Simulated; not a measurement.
Cost and result for the atomization energy of `[CH3][SnH][C]#N` radical (8 atoms, 7 bonds).

The species carries charge 0 and has multiplicity 2. Correlated methods include outer-core shells of Sn, which these sets cover unevenly. Sn takes the def2 core potential. The structure was optimised at the PBE0-D4/def2-TZVP level. Program: an electronic-structure code. All runs use 4 threads of an Intel Xeon on a shared host. Times are those of one run each, without the atoms' runs, and a repeat can differ threefold. Electronic energies, without spin–orbit coupling; frozen cores. CCSD(T)/CBS adds CCSD(T) − MP2 in def2-TZVPP to the MP2 limit, and its time is that of the two runs behind it. T1 = 0.016; ⟨S²⟩ of the reference is 0.77. With those shells the extrapolation isn't a true limit. HSE06 is the plane-wave form, built on full-range PBE exchange.

CCSD(T)/CBS is a level of theory with its own doubt, some kJ/mol a heavy atom from the limit and from the frozen cores, so smaller differences don't rank the functionals.

| level | functions | wall time |
| --- | --- | --- |
| BLYP-D4/def2-TZVPP | 199 | 2.1 s |
| PBE-D4/def2-TZVPP (with forces) | 199 | 2.2 s |
| PBE0-D4/def2-TZVPP | 199 | 2.7 s |
| HSE06-D4/def2-TZVPP | 199 | 3.2 s |
| CAM-B3LYP-D4/def2-TZVPP | 199 | 3.4 s |
| B2PLYP/def2-TZVPP | 199 | 4.6 s |
| PBE-QIDH/def2-TZVPP | 199 | 4.6 s |
| B97M-V/def2-TZVPP | 199 | 6.5 s |
| CCSD(T)/def2-SVP | 88 | 7.5 s |
| ωB97M-V/def2-TZVPP (with forces) | 199 | 8.5 s |
| MP2/def2-QZVPP | 373 | 18 s |
| CCSD(T)/def2-TZVPP | 199 | 2.3 min |
| CCSD(T)/CBS(def2) | – | 2.6 min |

(1) What atomization energy does each give, and how far from CCSD(T)/CBS? (Estimate.)

Answers

(1) The program gave:
```tsv
level	atomization (kJ/mol)	difference from CCSD(T)/CBS	per bond
BLYP-D4/def2-TZVPP	2904.7	17.6	2.5
PBE-D4/def2-TZVPP (with forces)	2964.1	77.0	11.0
PBE0-D4/def2-TZVPP	2885.4	-1.7	-0.2
HSE06-D4/def2-TZVPP	2887.2	0.1	0.0
CAM-B3LYP-D4/def2-TZVPP	2891.4	4.3	0.6
B2PLYP/def2-TZVPP	2859.9	-27.2	-3.9
PBE-QIDH/def2-TZVPP	2855.3	-31.8	-4.5
B97M-V/def2-TZVPP	2894.5	7.4	1.1
CCSD(T)/def2-SVP	2708.8	-178.3	-25.5
ωB97M-V/def2-TZVPP (with forces)	2890.5	3.4	0.5
MP2/def2-QZVPP	2897.1	10.0	1.4
CCSD(T)/def2-TZVPP	2810.7	-76.4	-10.9
CCSD(T)/CBS(def2)	2887.1	0.0	0.0
```

From r2SCAN to r2SCAN0 (25 % exact exchange), in def2-TZVPP and without D4, the atomization energy moves by −64.4 kJ/mol: exact exchange takes away binding that semilocal exchange gives to molecules. At CCSD(T), def2-SVP lies −178.3 kJ/mol from the extrapolated value and def2-TZVPP −76.4 kJ/mol: correlation converges slowly with the basis, and small sets miss more of it in the bonded molecule than in its fragments. The D4 term adds +24.7 kJ/mol with B3LYP and +12.9 kJ/mol with PBE0; it sums over pairs of atoms, weighted by their polarisabilities, and B3LYP, whose exchange is more repulsive, gets the larger term.

B3LYP here is the variant with VWN-RPA as its local correlation; programs differ in this.

Spin–orbit coupling would lower the free Sn atoms strongly, and the atomization energy with them, by more than many differences here. For some Ge, Se and Sn compounds the MP2-based and the directly extrapolated limit differ by 10 to 25 kJ/mol.
